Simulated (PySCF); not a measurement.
Order these species by their calculated properties.

All species are isolated and taken at one optimised geometry, non-relativistic unless stated. Electronic properties by PySCF.

The conformers computed, where there is a choice (atom-mapped SMILES and torsion angles):
- `[CH3:1][NH2+:2][CH2:3][CH:4]1[CH2:5][CH2:6]1`: C1–N2–C3–C4 -177°, N2–C3–C4–C5 77°
- `[CH2:1]=[CH:2][C@H:3]([CH3:4])[NH2+:5][CH3:6]`: C1–C2–C3–C4 -131°, C2–C3–N5–C6 -171°
- `[CH3:1][C:2]#[C:3][C:4]1=[CH:5][C:6]([O:7][CH3:8])=[CH:9][CH2:10]1`: C5–C6–O7–C8 180°
- `[CH2:1]=[CH:2][CH2:3][NH+:4]([CH3:5])[CH3:6]`: C1–C2–C3–N4 -13°, C2–C3–N4–C5 160°
- `[CH3:1][O:2][SiH2:3][N:4]([CH3:5])[CH3:6]`: C1–O2–Si3–N4 -176°, O2–Si3–N4–C5 -84°
- `[CH2:1]=[CH:2][CH:3]([Cl:4])[Cl:5]`: C1–C2–C3–Cl4 118°
- `[CH2:1]=[CH:2][c:3]1[cH:4][cH:5][cH:6][cH:7][c:8]1[O:9][CH3:10]`: C1–C2–C3–C4 16°, C7–C8–O9–C10 2°
- `[CH2:1]=[CH:2][N+:3]([CH3:4])([CH3:5])[CH3:6]`: C1–C2–N3–C4 -120°

The conformers of `C[NH+]1CCCC1` aren't listed.

(1) Rank by HOMO energy, highest first (CAM-B3LYP/def2-SVPD at PBE0-D3(BJ)/def2-SVP geometries).
A. `C[NH2+]CC1CC1`
B. `[PH](=S)(C)C`
C. `C[NH+]1CCCC1`
D. `C(=C)[C@@H]([NH2+]C)C`
E. `CC#CC1=CC(OC)=CC1`

(2) By how much do the two ends of that ranking differ?

(3) Rank by vertical ionisation energy, highest first (ΔSCF CAM-B3LYP/def2-SVPD at PBE0-D3(BJ)/def2-SVP geometries).
A. `C=CC(Cl)Cl` (C3H4Cl2)
B. `C=CC[NH+](C)C` ([C5H12N]+)
C. `C[NH2+]CC1CC1` ([C5H12N]+)
D. `CC#CC1=CC(OC)=CC1` (C9H10O)
E. `C=CB` (C2H5B)
F. `CO[SiH2]N(C)C` (C3H11NOSi)
G. `C=Cc1ccccc1OC` (C9H10O)

(4) Rank by static isotropic polarisability, lowest first (CAM-B3LYP/def2-SVPD at PBE0-D3(BJ)/def2-SVP geometries).
A. `C[PH](C)=S`
B. `C=Cc1ccccc1OC`
C. `C[NH2+]CC1CC1`
D. `C=CC(Cl)Cl`

(5) Give the two extremes of that set as polarisability volumes in Å³.

(6) Rank by lowest triplet excitation (Tamm–Dancoff), lowest first (TDA CAM-B3LYP/def2-SVPD at PBE0-D3(BJ)/def2-SVP geometries).
A. `C=Cc1ccccc1OC` (C9H10O)
B. `C[NH+]1CCCC1` ([C5H12N]+)
C. `CC#CC1=CC(OC)=CC1` (C9H10O)
D. `C=C[N+](C)(C)C` ([C5H12N]+)
E. `CO[SiH2]N(C)C` (C3H11NOSi)
F. `C[NH2+]CC1CC1` ([C5H12N]+)
G. `C(=C)B` (C2H5B)

(7) By how much do the two ends of that ranking differ?

(8) Rank by lowest singlet excitation, lowest first (TDDFT CAM-B3LYP/def2-SVPD at PBE0-D3(BJ)/def2-SVP geometries).
A. `C=C[N+](C)(C)C`
B. `C=CC[NH+](C)C`
C. `C[NH+]1CCCC1`
D. `C[PH](C)=S`

(9) By how much do the two ends of that ranking differ?

(10) Rank by dipole moment, highest first (CAM-B3LYP/def2-SVPD at PBE0-D3(BJ)/def2-SVP geometries).
A. `C=CC(Cl)Cl` (C3H4Cl2)
B. `BC=C` (C2H5B)
C. `C[PH](C)=S` (C2H7PS)
D. `CC#CC1=CC(OC)=CC1` (C9H10O)
E. `CO[SiH2]N(C)C` (C3H11NOSi)

Results:

(1) E (-6.96 eV), B (-7.77 eV), D (-13.62 eV), A (-14.10 eV), C (-15.28 eV).

(2) By 8.32 eV, between `CC#CC1=CC(OC)=CC1` and `C[NH+]1CCCC1`.

(3) C (14.97 eV), B (14.44 eV), E (10.88 eV), A (10.45 eV), F (8.59 eV), G (7.92 eV), D (7.51 eV).

(4) C (62.8 au), D (67.0 au), A (73.6 au), B (115.3 au).

(5) `C[NH2+]CC1CC1`: 9.31 Å³; `C=Cc1ccccc1OC`: 17.09 Å³.

(6) C (2.66 eV), A (3.12 eV), G (3.56 eV), D (4.58 eV), E (6.06 eV), F (7.52 eV), B (8.58 eV).

(7) By 5.92 eV, between `C[NH+]1CCCC1` and `CC#CC1=CC(OC)=CC1`.

(8) D (5.72 eV), B (7.11 eV), A (7.95 eV), C (8.78 eV).

(9) By 3.06 eV, between `C[NH+]1CCCC1` and `C[PH](C)=S`.

(10) C (4.84 D), A (2.19 D), B (1.30 D), D (0.98 D), E (0.15 D).

Time and hardware: 11 timed runs behind this (TDDFT CAM-B3LYP/def2-SVPD; inputs of 8 to 20 atoms) needed 16 s to 5.5 min of wall time each (median 2.3 min), on one thread of Arm Neoverse N1 or Arm Neoverse V1 (where recorded). Some hosts were shared with other jobs.
